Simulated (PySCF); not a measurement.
Compound: C8H7Cl.
SMILES: `C=C1C=CC=CC=C1Cl`

The calculation used PBE0/def2-SV(P) geometry optimisation, gas phase (PySCF).

Take the most abundant isotopes and a rigid rotor. 

Task: What are A, B and C (MHz)?

Result: Ia = 212.34, Ib = 436.52, Ic = 648.86 u·Å²; 505379 MHz·u·Å²/I gives A = 2380, B = 1158, C = 778.9 MHz.

Task: Classify the top.

Result: An asymmetric top: κ = (2 × 1158 − 2380 − 778.9)/(2380 − 778.9) = -0.53.

Task: What does the inertial defect say?

Result: Planar: Δ = Ic − Ia − Ib = 0.00 u·Å². For a rigid frame Δ = −2 Σ m c², so it vanishes when all atoms lie in the ab plane; here none is more than 0.01 Å from it.

Task: Give the coordinates in the principal-axis frame, origin at the centre of mass.

Result: The sense of each axis is arbitrary; atoms in the order of the calculation.
| atom | mass (u) | a (Å) | b (Å) | c (Å) |
| --- | --- | --- | --- | --- |
| C1 | 12.000 | 1.078 | -2.120 | 0.003 |
| C2 | 12.000 | 0.169 | -1.115 | 0.001 |
| C3 | 12.000 | -1.250 | -1.477 | -0.002 |
| C4 | 12.000 | -2.390 | -0.744 | -0.002 |
| C5 | 12.000 | -2.567 | 0.685 | 0.001 |
| C6 | 12.000 | -1.593 | 1.628 | 0.001 |
| C7 | 12.000 | -0.165 | 1.437 | 0.000 |
| C8 | 12.000 | 0.582 | 0.301 | 0.000 |
| Cl9 | 34.969 | 2.305 | 0.566 | -0.001 |
| H10 | 1.008 | 2.153 | -1.933 | 0.004 |
| H11 | 1.008 | 0.742 | -3.162 | 0.003 |
| H12 | 1.008 | -1.397 | -2.563 | -0.004 |
| H13 | 1.008 | -3.320 | -1.324 | -0.003 |
| H14 | 1.008 | -3.604 | 1.038 | 0.003 |
| H15 | 1.008 | -1.910 | 2.676 | 0.003 |
| H16 | 1.008 | 0.417 | 2.364 | -0.001 |

Task: Which lines would a microwave search look for?

Result: The dipole components are |μa| = 1.71 D, |μb| = 0.23 D, |μc| = 0.00 D; the mirror of this Cs structure is the ab plane, so μc vanishes by symmetry and there are no c-type lines. The squared components, which scale the intensities, stand as 1.00 : 0.02 (a : b). Some lines, for components of 0.1 D or more:

| type | branch | J(Ka,Kc) | MHz | lower level (cm⁻¹) |
| --- | --- | --- | --- | --- |
| a | Q | 3(2,1) ← 3(2,2) | 359 | 0.576 |
| b | Q | 2(1,1) ← 2(0,2) | 2055 | 0.191 |
| a | Q | 3(1,2) ← 3(1,3) | 2264 | 0.395 |
| b | R | 2(0,2) ← 1(1,1) | 2576 | 0.105 |
| b | R | 1(1,1) ← 0(0,0) | 3159 | 0.000 |
| b | Q | 4(2,2) ← 4(1,3) | 3496 | 0.748 |
| a | Q | 4(1,3) ← 4(1,4) | 3723 | 0.624 |
| a | R | 2(0,2) ← 1(0,1) | 3798 | 0.065 |
| a | R | 2(1,1) ← 1(1,0) | 4252 | 0.118 |
| b | R | 3(0,3) ← 2(1,2) | 4608 | 0.222 |
| b | Q | 2(2,1) ← 2(1,2) | 4803 | 0.222 |
| b | R | 4(1,3) ← 3(2,2) | 5171 | 0.576 |
| a | R | 3(0,3) ← 2(0,2) | 5527 | 0.191 |
| a | R | 3(2,1) ← 2(2,0) | 6093 | 0.385 |
| b | Q | 3(3,0) ← 3(2,1) | 6753 | 0.588 |
| b | Q | 3(3,1) ← 3(2,2) | 7102 | 0.576 |
| a | R | 4(3,2) ← 3(3,1) | 7873 | 0.813 |
| a | R | 4(3,1) ← 3(3,0) | 7928 | 0.813 |
| b | R | 3(2,2) ← 2(1,1) | 9477 | 0.260 |
| b | Q | 4(4,1) ← 4(3,2) | 9772 | 1.075 |
| b | R | 4(2,3) ← 3(1,2) | 10839 | 0.471 |
| b | R | 3(3,1) ← 2(2,0) | 12836 | 0.385 |
| b | R | 3(3,0) ← 2(2,1) | 12921 | 0.382 |

Task: Estimate the classical rotational partition function at 25 K, 50 K and 298.15 K.

Result: Point group Cs, symmetry number σ = 1; q = (√π/σ)·√((kT/h)³/(ABC)), k/h = 20836.6 MHz/K: 14400 at 25 K, 40700 at 50 K, 592000 at 298.15 K.

Not checked by PBE0/def2-SV(P) frequencies. These are rigid-rotor constants of the computed structure; measured ground-state constants (B0) also hold zero-point vibration. Quadrupole hyperfine structure (35Cl) is left out.

On one thread, AMD EPYC 9R45 (x86_64), shared host with 96 logical CPUs at a one-minute load of 44, this took 46 s and 0.62 GiB of memory at its peak. This is the geometry optimisation.
